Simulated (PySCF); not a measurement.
Input of a run (PBE0-D3(BJ)/def2-SVP geometry optimisation, gas phase (PySCF 2.14.0)), started from GFN2-xTB:
```
{"job": {"xc": "PBE0", "basis": "def2-SVP", "d3": "d3bj", "grid": 1, "kind": "geom"}, "charge": 0, "multiplicity": 1}
Si    -1.430541     0.152185     0.395490
C      0.007614    -0.120299    -0.825718
Al     1.731474    -0.091062     0.155563
Cl     3.602624    -0.263668    -0.602693
H     -1.409019    -0.887476     1.429838
H     -1.308109     1.476266     1.015342
H     -2.711141     0.080805    -0.321092
H     -0.143671    -1.072015    -1.350570
H     -0.030677     0.649073    -1.607279
H      1.700328     0.080844     1.688591
```

Output (energies in Eh, forces in Eh/bohr):
```
step   0  E = -1033.12242764  max force = 0.036754
step   1  E = -1033.12828737  max force = 0.004206
step   2  E = -1033.12852702  max force = 0.001918
step   3  E = -1033.12861562  max force = 0.001306
step   4  E = -1033.12864697  max force = 0.001311
step   5  E = -1033.12863616  max force = 0.000609
step   6  E = -1033.12860255  max force = 0.000422
step   7  E = -1033.12862586  max force = 0.000299
step   8  E = -1033.12863306  max force = 0.000287
step   9  E = -1033.12863911  max force = 0.000279
step  10  E = -1033.12864070  max force = 0.000307
step  11  E = -1033.12864002  max force = 0.000230
step  12  E = -1033.12863923  max force = 0.000178
optimisation converged
```

Summarise the run.

The energy falls by 0.169 eV over 13 energy and gradient evaluations, the largest force component goes from 0.0368 to 1.8e-04 Eh/bohr, and the atoms move by 0.179 Å rms after alignment. The bond that changes most is Al3–Cl4 (ends: aluminium bonded to C, Cl and H; chlorine bonded to Al), which lengthens by 0.083 Å. Bonds longer at the end by more than 0.005 Å: 7 of 9; shorter: 2. Among the angles that change most is C2–Al3–Cl4, from 128.0° to 117.5°. The energy rose by more than 1e-6 Eh at steps 5 and 6. The first step brought 94 % of the lowering.

What are the final bond lengths?

Si1–C2 1.875 Å, C2–Al3 1.943 Å, Al3–Cl4 2.110 Å, Si1–H5 1.497 Å, Si1–H6 1.497 Å, Si1–H7 1.496 Å, C2–H8 1.106 Å, C2–H9 1.106 Å, Al3–H10 1.580 Å. Numbering counts from 1 in the input's order; the species is `[SiH3][CH2][AlH][Cl]`.

The run used 98 basis functions and 72 SCF cycles in all.

PBE0-D3(BJ)/def2-SVP frequencies: not computed here. One conformer, not necessarily the lowest.

Conformer computed: `[SiH3:1][CH2:2][AlH:3][Cl:4]`: Si1–C2–Al3–Cl4 180°.

The PBE0-D3(BJ)/def2-SVP geometry optimisation behind this (10 atoms in its input) took 37 s on one thread (processor not recorded).
